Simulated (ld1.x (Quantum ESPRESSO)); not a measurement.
## hafnium: ultrasoft pseudisation with PBE, fully relativistic reference atom.

The input file (ld1.x (Quantum ESPRESSO) 7.5):

```
&input
   title='Hf', zed=72., rel=2, dft='PBE', iswitch=3,
   config='[Xe] 4f14 5d2.5 6s1.5 6p0', rel_dist='average',
   nld=7, rlderiv=4.00, eminld=-3.0, emaxld=5.0, deld=0.02
 /
 &inputp
   pseudotype=3, tm=.true., lloc=-1, rcloc=1.95,
   nlcc=.true., rcore=0.65,
   which_augfun='PSQ', rmatch_augfun=0.65,
   file_pseudopw='Hf.UPF', file_wfcaegen='ae.wfc', file_wfcncgen='nc.wfc', file_beta='beta', file_chi='chi', file_wfcusgen='us.wfc'
 /
8
6S  1  0   1.50   0.00  2.70  3.35  0.0
6S  1  0   0.00   0.15  2.70  3.35  0.0
6P  2  1   0.00   0.00  2.85  3.70  0.0
6P  2  1   0.00   1.15  2.85  3.70  0.0
5D  3  2   2.50   0.00  1.75  1.95  0.0
5D  3  2   0.00   3.90  1.75  1.95  0.0
4F  4  3  14.00   0.00  0.65  0.85  0.0
4F  4  3   0.00  -0.05  0.65  0.85  0.0
 &test
   configts(1)='4f14 5d2.5 6s1.5 6p0'
 /
```

Command:

```bash
ld1.x < Hf.in > Hf.out
```

Output (shortened: banner, matrices, multipoles, cross overlaps and the repeated all-electron block are left out):

```
[... start of the log left out ...]
       r < 0.65 : rho core = a sin(br)/r    a=  68.94  b=   3.91

      Integrated core pseudo-charge :  23.36

     Fully relativistic calculation: |psi|^2

     Wfc 6S LC norm =  0.99996223 SC norm =  0.00003680 missing  0.00000097

     Wfc 6P LC norm =  0.99998192 SC norm =  0.00001800 missing  0.00000008

     Wfc 6P LC norm =  0.99998524 SC norm =  0.00001284 missing  0.00000193

     Wfc 5D LC norm =  0.99991686 SC norm =  0.00008313 missing  0.00000001

     Wfc 5D LC norm =  0.99992534 SC norm =  0.00007357 missing  0.00000109

     Wfc 4F LC norm =  0.99915629 SC norm =  0.00084371 missing  0.00000000

     Wfc 4F LC norm =  0.99917730 SC norm =  0.00082270 missing  0.00000000
      Wfc-us  6S rcutus= 3.315  Estimated cut-off energy=     4.22 Ry
      Wfc-us  6S rcutus= 3.315  Estimated cut-off energy=     5.32 Ry
      Wfc-us  6P rcutus= 3.663  Estimated cut-off energy=     5.52 Ry
      Wfc-us  6P rcutus= 3.663  Estimated cut-off energy=     5.41 Ry
      Wfc-us  6P rcutus= 3.663  Estimated cut-off energy=     9.12 Ry
      Wfc-us  6P rcutus= 3.663  Estimated cut-off energy=     8.26 Ry
      Wfc-us  5D rcutus= 1.961  Estimated cut-off energy=    29.22 Ry
      Wfc-us  5D rcutus= 1.961  Estimated cut-off energy=    29.11 Ry
      Wfc-us  5D rcutus= 1.961  Estimated cut-off energy=    51.84 Ry
           2        1272        1271   99.318700937059646

 %%%%%%%%%%%%%%%%%%%%%%%%%%%%%%%%%%%%%%%%%%%%%%%%%%%%%%%%%%%%%%%%%%%%%%%%%%%%%%
     Error in routine compute_chi (1):
     n is too large
 %%%%%%%%%%%%%%%%%%%%%%%%%%%%%%%%%%%%%%%%%%%%%%%%%%%%%%%%%%%%%%%%%%%%%%%%%%%%%%

     stopping ...
```

The run stopped because near the origin the numerical χ = (ε − T − V_loc)φ did not join its small-r series within 0.05 bohr.

The run took about 0.66 s on one core of a shared server CPU.
